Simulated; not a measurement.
Values are calculated unless marked as measured or tabulated.
Q: Coulomb parameter of the 3d shell of the chromium ion Cr2+ in the model configuration [Ar] 3d3 4p1, as a second difference U = [E(n + 1) + E(n - 1) - 2 E(n)] / (1)^2 with all orbitals relaxed. "Bare": the charge of the atom changes with n. "Screened": the 4p shell takes up the change at fixed total charge, which measures U(3d,3d) + U(4p,4p) - 2 U(3d,4p). Code: a radial shooting solver on a logarithmic mesh with Libxc functionals. Model: Dirac Kohn-Sham, LDA (Slater exchange, Perdew-Wang correlation), spin-unpolarised, spherical densities, finite nucleus; open shells are shared between the two j in proportion to 2j + 1; Fermi nuclear charge, rms radius 3.6452 fm. Estimate both.

A: U(bare) = 16.059 eV, U(screened by 4p) = 4.869 eV.

Run times: 5 timed runs behind this took 0.08 to 0.1 s of wall time each (median 0.1 s), on one thread (processor not recorded).
